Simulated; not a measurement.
The numbers below are computed, except where a source is named.
Bh IV, configuration [Rn] 5f14 6d2.5 7s1.5 (fractional occupations, a model configuration). Level of theory: Dirac Kohn-Sham, PBE, spin-unpolarised, spherical densities, point nucleus; open shells are shared between the two j in proportion to 2j + 1 (a radial shooting solver on a logarithmic mesh with Libxc functionals).

Spin-orbit splittings of the eigenvalues, e(l+1/2) - e(l-1/2), with zeta = 2 splitting/(2l+1) and mean radii in bohr:

| shell | occ. | splitting (eV) | zeta (eV) | <r> j=l-1/2 | <r> j=l+1/2 |
|---|---|---|---|---|---|
| 2p | 6 | 8421 | 5614 | 0.03450 | 0.04706 |
| 3p | 6 | 2016 | 1344 | 0.1074 | 0.1297 |
| 3d | 10 | 362.1 | 144.9 | 0.1109 | 0.1171 |
| 4p | 6 | 563.5 | 375.7 | 0.2445 | 0.2860 |
| 4d | 10 | 94.82 | 37.93 | 0.2781 | 0.2894 |
| 4f | 14 | 27.33 | 7.809 | 0.2696 | 0.2749 |
| 5p | 6 | 154.8 | 103.2 | 0.5077 | 0.5921 |
| 5d | 10 | 22.31 | 8.926 | 0.6346 | 0.6614 |
| 5f | 14 | 4.098 | 1.171 | 0.8186 | 0.8400 |
| 6p | 6 | 28.42 | 18.95 | 1.139 | 1.377 |
| 6d | 2.5 | 2.270 | 0.9080 | 1.810 | 1.907 |

Cost: the run behind this took 0.31 s on one thread (processor not recorded).
